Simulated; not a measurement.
Species: neutral thulium. Configuration: [Xe] 4f13 6s2 (the NIST ground configuration).

Calculated with a radial shooting solver on a logarithmic mesh with Libxc functionals: non-relativistic Kohn-Sham, HCTH/407, spin-polarised, spherical densities, point nucleus; open shells are filled with parallel spins first (spin-orbit coupling, left out, can overturn this in heavy ions); relativity is left out, which matters for an element this heavy.

Energy parts (eV):
| part | energy |
|---|---|
| total | -352457.43 |
| kinetic | 352355.45 |
| electron-nucleus | -838860.49 |
| Hartree | 141714.29 |
| exchange-correlation | -7666.68 |

Orbitals (lengths in bohr, moments of r in powers of bohr):
| orbital | occ. | eigenvalue (eV) | <r> |
|---|---|---|---|
| 1s up | 1 | -55068.19 | 0.02198 |
| 1s down | 1 | -55068.19 | 0.02198 |
| 2s up | 1 | -8912.561 | 0.09314 |
| 2s down | 1 | -8912.530 | 0.09314 |
| 2p up | 3 | -8516.361 | 0.07887 |
| 2p down | 3 | -8516.342 | 0.07887 |
| 3s up | 1 | -1987.783 | 0.2383 |
| 3s down | 1 | -1987.143 | 0.2383 |
| 3p up | 3 | -1807.124 | 0.2281 |
| 3p down | 3 | -1806.545 | 0.2280 |
| 3d up | 5 | -1470.046 | 0.2010 |
| 3d down | 5 | -1469.631 | 0.2009 |
| 4s up | 1 | -379.8992 | 0.5360 |
| 4s down | 1 | -378.8858 | 0.5360 |
| 4p up | 3 | -306.7888 | 0.5464 |
| 4p down | 3 | -305.7766 | 0.5465 |
| 4d up | 5 | -174.8354 | 0.5729 |
| 4d down | 5 | -173.8237 | 0.5731 |
| 5s up | 1 | -45.4539 | 1.336 |
| 5s down | 1 | -45.0674 | 1.340 |
| 5p up | 3 | -26.2933 | 1.517 |
| 5p down | 3 | -26.0076 | 1.523 |
| 4f up | 7 | -8.9280 | 0.7529 |
| 4f down | 6 | -8.0113 | 0.7600 |
| 6s up | 1 | -3.5782 | 4.364 |
| 6s down | 1 | -3.5602 | 4.375 |

The highest occupied level is 6s down at -3.560 eV. The electron density at the nucleus is 2.343e+05 e/bohr^3. The density falls to 0.001 e/bohr^3 at r = 5.21 bohr. For comparison, the ionisation energy in NIST's Atomic Spectra Database is 6.184 eV (measured). In exact Kohn-Sham theory the highest level is minus the ionisation energy, but local and semilocal functionals leave it too shallow, through self-interaction and a potential that decays too fast; potentials with the right tail come closer.

The run behind this needed 0.34 s (wall time) on one thread (processor not recorded).
